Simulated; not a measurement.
An input meant for AlMe2(AsH2) (C2H8AlAs) (charge 0, singlet; atoms displaced at random, 0.15 Å in each coordinate).

```yaml
crystal:
  periodic: [false, false, false]
  atoms:
    - {symbol: Al, position_ang: [0.021430, -0.203030, 0.010403]}
    - {symbol: C, position_ang: [2.057234, -0.108758, 0.401171]}
    - {symbol: H, position_ang: [2.153313, 0.051191, 1.044774]}
    - {symbol: H, position_ang: [2.224974, 1.255693, -0.278306]}
    - {symbol: H, position_ang: [-1.108743, 1.423515, -0.127547]}
    - {symbol: C, position_ang: [-1.158743, 1.423515, -0.127547]}
    - {symbol: H, position_ang: [-0.844157, 1.787875, -1.233479]}
    - {symbol: H, position_ang: [-1.340893, 2.089144, 0.570165]}
    - {symbol: H, position_ang: [-2.233735, 1.294794, -0.325197]}
    - {symbol: As, position_ang: [-1.207385, -2.494331, 0.765843]}
    - {symbol: H, position_ang: [-1.864491, -1.745022, -0.641997]}
    - {symbol: H, position_ang: [-0.108561, -3.135174, -0.294940]}
basis:
  gaussian: {orbitals: def2-SVP}
hamiltonian: {xc: {name: r2SCAN0}}
output: {forces: true}
```

```sh
$ dft run in.yaml --threads 4 --pin off --events-out ev --progress --plain --max-ram 3916MiB
```

It prints (some lines left out):

```
Functional definition: r2SCAN0
1179 factors; integrals over basis functions are off by at most 1.2e-3 eV
mean field evaluation 1: about -68234.1259 eV, gradient 1.2e2 eV
mean field evaluation 2: about -68144.1770 eV, gradient 1.6e2 eV
mean field evaluation 4: about -68267.3501 eV, gradient 1.5e1 eV
mean field evaluation 8: about -68268.1936 eV, gradient 2.5e-1 eV
mean field evaluation 16: about -68267.6125 eV, gradient 6.9e-3 eV
mean field -68267.61248045 eV, -2508.7884852067 hartree, gradient 4.8e-5 eV, S^2 0.000000; 0 other end points of the search recorded, 0 dependent functions left out
reference -68267.61249004 eV, -2508.7884855593 hartree; 33, 33 occupied and 85, 85 virtual orbitals, 1179 factors
Total energy: -68267.61249004 eV, -2508.7884855593 hartree
Atom 0 at     0.021430    -0.203030     0.010403 Å, force     3.066969    -1.299255     3.074498 eV/Å
Atom 1 at     2.057234    -0.108758     0.401171 Å, force   -11.099566   -10.536253   -61.432780 eV/Å
Atom 2 at     2.153313     0.051191     1.044774 Å, force     8.601342    14.353923    58.307092 eV/Å
Atom 3 at     2.224974     1.255693    -0.278306 Å, force    -0.285698    -3.584015     1.786713 eV/Å
Atom 4 at    -1.108743     1.423515    -0.127547 Å, force 33230.311410    -2.772902     2.312731 eV/Å
Atom 5 at    -1.158743     1.423515    -0.127547 Å, force -33233.051223     0.621859    -9.719269 eV/Å
Atom 6 at    -0.844157     1.787875    -1.233479 Å, force    -0.885603    -0.112413     4.538704 eV/Å
Atom 7 at    -1.340893     2.089144     0.570165 Å, force     1.137397     2.767978     1.932619 eV/Å
Atom 8 at    -2.233735     1.294794    -0.325197 Å, force     2.214903    -0.729216     0.155212 eV/Å
Atom 9 at    -1.207385    -2.494331     0.765843 Å, force     0.837654     1.654168    -3.703623 eV/Å
Atom 10 at    -1.864491    -1.745022    -0.641997 Å, force     0.295366    -1.005729     1.429863 eV/Å
Atom 11 at    -0.108561    -3.135174    -0.294940 Å, force    -1.142949     0.641855     1.318239 eV/Å
Dipole moment:    -1.675730     1.204327    -0.434877 e Å
```

(1) Something in this input is off. What?

Answers

(1) One atom was put on top of another. The run converged. The result belongs to that input, not to the species as meant.

The calculation behind this (12 atoms in its input) took 3.9 s of wall time on 4 threads of Arm Neoverse V2. The host was shared, and the program was a development build.
